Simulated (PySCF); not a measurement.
# C2H6ClFGeO2

The system: C2H6ClFGeO2, a molecule drawn to mimic a surface site (built as: C site whose three back bonds go to OGeH3, F, OCH3; end group Cl); neutral, singlet. The structure, one conformer, was relaxed in the gas phase by PBE0-D3(BJ)/def2-SVP. No frequency run checks that it is a minimum.

SMILES: COC(F)(Cl)[O][GeH3]

```xyz
13

C    -0.145   -0.142   -0.005
O     1.004   -0.493    0.544
Ge    2.609    0.006   -0.161
F    -0.112    1.161   -0.433
O    -1.138   -0.333    0.867
C    -2.440    0.052    0.476
Cl   -0.441   -1.101   -1.571
H     2.502   -0.068   -1.686
H     2.905    1.421    0.347
H     3.554   -1.038    0.436
H    -2.758   -0.513   -0.414
H    -3.096   -0.186    1.322
H    -2.487    1.130    0.262
```
Atoms count from 1 in this order.

Shieldings: GIAO PBE0/pcSseg-1. Shifts are against computed references at the same level: C TMS (σ 184.4 ppm), H TMS (σ 31.27 ppm). Core levels by delta-SCF with SCAN, pcX-2 on the ionised atom and pcseg-1 elsewhere, spin-free X2C (2p3/2 is the spin-free 2p value less a third of a first-order spin-orbit splitting); from the vacuum level, for chosen atoms.

Question: Give the NMR and core-level values of the distinct atoms.

Answer: 
```tsv
atoms	bonded to	σ (ppm)	δ (ppm)	core level (eV)
C1	1 Cl + 1 F + 2 O	49.2	135.2	1s 297.26
O2	1 C + 1 Ge	196.0	-	1s 538.75
Ge3	1 O + 3 H	1411.1	-	-
F4	1 C	198.6	-	1s 692.99
O5	2 C	201.4	-	1s 539.57
C6	1 O + 3 H	130.3	54.1	-
Cl7	1 C	621.3	-	2p3/2 205.48
H8 H9 H10	1 Ge	26.03	5.24	-
H11 H12 H13	1 C	27.64	3.63	-
```

Values are those of this one static structure, with the three H of a rotating XH3 group averaged; atoms that internal rotation interchanges would show their mean in an NMR spectrum.

Question: Which of O2, O5 holds its core electrons tightest, and by how much against the loosest?

Answer: O5 (bonded to 2 C), by 0.82 eV over O2 (bonded to 1 C + 1 Ge).

Question: By CAM-B3LYP/def2-SVPD (TDDFT singlets, Tamm-Dancoff triplets, ionisation by delta-SCF), where does absorption start, and what does vertical ionisation take?

Answer: The lowest singlet lies at 7.11 eV (f 0.009), the strongest of the first 6 at 8.26 eV (f 0.061), the lowest triplet at 6.41 eV; vertical ionisation takes 10.93 eV.

Shieldings and excitations lack spin-orbit coupling, which matters at and next to atoms heavier than Zn.

Timing: 3 timed runs behind this (inputs of 13 atoms) took 19 s to 3.8 min of wall time each, on one thread of Intel Xeon 6975P-C. Of these: PBE0/pcSseg-1 NMR shielding, 19 s; TDDFT CAM-B3LYP/def2-SVPD, 3.8 min. This isn't a like-for-like benchmark. The hosts were shared with other jobs.
